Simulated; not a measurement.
Reaction (redistribution): `C[Te][AsH]O` + `NBF` → `N[AsH]O` + `C[Te]BF`

Computed with an electronic-structure code on PBE0-D4/def2-TZVP structures; ΔE is electronic, products minus reactants. CCSD(T)/CBS adds triple-zeta CCSD(T) − MP2 to the extrapolated MP2 energy (def2 sets, frozen cores). This one scheme is used for every species. Functionals use def2-TZVPP. Elements past krypton have def2 core potentials. For As, Te outer-core shells are correlated without core-valence functions, which leaves a few kJ/mol of doubt a bond. Scalar relativity is left out up to krypton. One conformer a species, not always the lowest.

`C[Te][AsH]O`:

```xyz
9

C     0.628   -0.764    1.216
Te    1.543   -0.597   -0.716
As   -0.021    1.258   -1.570
O    -1.642    0.527   -1.256
H     0.899    0.097    1.822
H    -0.448   -0.821    1.075
H     0.995   -1.681    1.675
H    -0.053    1.971   -0.223
H    -1.902    0.011   -2.025
```

`NBF`:

```xyz
6

N    -0.380   -0.349    0.514
B     0.366    0.342   -0.433
F     0.212    0.047   -1.728
H    -0.303   -0.166    1.498
H    -1.039   -1.070    0.271
H     1.144    1.195   -0.121
```

`N[AsH]O`:

Z-matrix (Å, degrees):
```
N
As 1 1.827
H 1 1.011 2 115.8
H 1 1.010 2 113.6 3 129.0
O 2 1.810 1 103.9 3 -42.7
H 2 1.523 1 93.2 3 49.8
H 5 0.961 2 108.9 1 -109.9
```

`C[Te]BF`:

```xyz
8

C     0.888    1.093   -0.001
Te   -0.016   -0.197    1.451
B    -1.095   -1.351    0.016
F    -1.867   -2.349    0.406
H     0.526    0.797   -0.984
H     0.600    2.120    0.212
H     1.968    0.984    0.052
H    -1.004   -1.096   -1.152
```

```json
{"level": "revPBE-D4", "ΔE (eV)": "1.50"}
{"level": "BHLYP-D4", "ΔE (eV)": "1.65"}
{"level": "CAM-B3LYP-D4", "ΔE (eV)": "1.57"}
{"level": "PBE", "ΔE (eV)": "1.51"}
{"level": "r2SCANh", "ΔE (eV)": "1.55"}
{"level": "HF/def2-SVP", "ΔE (eV)": "1.68"}
{"level": "CCSD/def2-TZVPP", "ΔE (eV)": "1.43"}
{"level": "MP2/CBS(def2)", "ΔE (eV)": "1.52"}
```

Task: What does CCSD(T)/CBS give? (Estimate.)

Result: The calculation gave: +1.50 eV. The listed levels differ from it by 0.00, 0.15, 0.07, 0.01, 0.05, 0.18, -0.07, 0.02 eV.

Largest T1 diagnostic among the species: 0.013.

In def2-TZVPP, CCSD(T) changes the Hartree–Fock value by −0.14 eV (the triples alone add −0.02 eV) and MP2 changes it by −0.12 eV. Leaving LDA and LC-ωPBE aside and taking each functional with its dispersion term where it has one, the values, not all of them listed here, spread over 0.18 eV, from ωB97X-V to BHLYP-D4. LDA lies +0.06 eV from PBE without D4. From BLYP to BHLYP (50 % exact exchange), in def2-TZVPP and without D4, ΔE moves by +0.04 eV.

CCSD(T)/CBS has its own doubt, a few kJ/mol and more with outer-core shells, so smaller differences from it don't rank the levels.

Wall-clock times of runs on species here (6 to 9 atoms): revPBE-D4/def2-TZVPP single point (4 runs), 0.35 to 2.2 s each; LC-wPBE/def2-TZVPP single point (3 runs), 2.3 to 3.1 s each; CAM-B3LYP-D4/def2-TZVPP single point (4 runs), 0.55 to 4.4 s each; CCSD(T)/def2-SVP single point (4 runs), 0.3 to 12 s each; PBE0-D4/def2-TZVP relaxation (4 runs), 3 to 52 s each; PBE0-D4/def2-TZVP vibrational analysis (4 runs), 11 s to 2.5 min each. They ran on 2 to 4 threads of Arm Neoverse V1 or Arm Neoverse V2 (where recorded). Some hosts were shared with other jobs. The program was a development build.
